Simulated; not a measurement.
Values are calculated unless marked as measured or tabulated.
The nitrogen ion N2+, 5 electrons, occupied as [He] 2s2 2p1.

Level of theory: scalar-relativistic Kohn-Sham, BLYP, spin-unpolarised, spherical densities, finite nucleus; Fermi nuclear charge, rms radius 2.5582 fm (a radial shooting solver on a logarithmic mesh with Libxc functionals).

Energy parts (eV):
part                     energy
total                 -1441.071
kinetic                1439.505
electron-nucleus      -3222.725
Hartree                 499.432
exchange-correlation   -157.282

Orbitals (lengths in bohr, moments of r in powers of bohr; r(max) is where P^2 peaks):
orbital	occ.	eigenvalue (eV)	r(max)	<1/r>	<r^4>
1s	2	-424.5946	0.1482	6.647	0.01330
2s	2	-49.0575	0.9530	1.239	4.765
2p	1	-37.5579	0.8528	1.146	5.392

The highest occupied level is 2p at -37.558 eV. Summed over all electrons, <r^2> = 5.006 bohr^2, which gives a Langevin (diamagnetic) susceptibility term of -3.96 x 10^-6 cm^3/mol. For comparison, the ionisation energy in NIST's Atomic Spectra Database is 47.445 eV (semi-empirical). In exact Kohn-Sham theory the highest level is minus the ionisation energy, but local and semilocal functionals leave it too shallow, through self-interaction and a potential that decays too fast; potentials with the right tail come closer. The density falls to 0.001 e/bohr^3 at r = 2.69 bohr. The electron density at the nucleus is 215.3 e/bohr^3 (large components only).

Beside tabulated values, note that spin-unpolarised runs miss the spin-polarisation part of the exchange energy of open shells.

The calculation behind this took 0.05 s of wall time on one thread (processor not recorded).
